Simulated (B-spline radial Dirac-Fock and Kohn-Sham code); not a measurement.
# Auger decay of the 2p1/2 hole in Ac⁶⁺

System: the Ac⁶⁺ ion in the configuration [Xe] 4f14 5d10 6s2 6p3.

Calculated with a radial B-spline solver, using one-electron (LDA, Dirac) transition rates at Dirac-Fock energies. Kinetic energies are configuration averages from the vacuum level; the two-hole energies are estimated from single-hole states.

| transition | kinetic energy (eV) | width (meV) | share (%) |
| --- | --- | --- | --- |
| L2-L3N2 | 1956.9 | 238 | 6.1 |
| L2-L3N4 | 2402.0 | 275 | 7.0 |
| L2-M1M2 | 9253.2 | 131 | 3.4 |
| L2-M2M2 | 9582.6 | 128 | 3.3 |
| L2-M2M3 | 10333.7 | 332 | 8.5 |
| L2-M2M4 | 10884.9 | 154 | 4.0 |
| L2-M2M5 | 11025.9 | 232 | 5.9 |
| L2-M3M4 | 11621.5 | 188 | 4.8 |
| L2-M4M4 | 12162.1 | 139 | 3.6 |
| L2-M4M5 | 12312.4 | 568 | 14.5 |

The listed channels hold 61 % of the non-radiative rate. Summed by principal shells, of 3.91 eV in all: LMM 50.1 %, LMN 21.3 %, LLN 17.7 %, LMO 4.0 %, LLO 3.4 %, LNN 2.1 %.
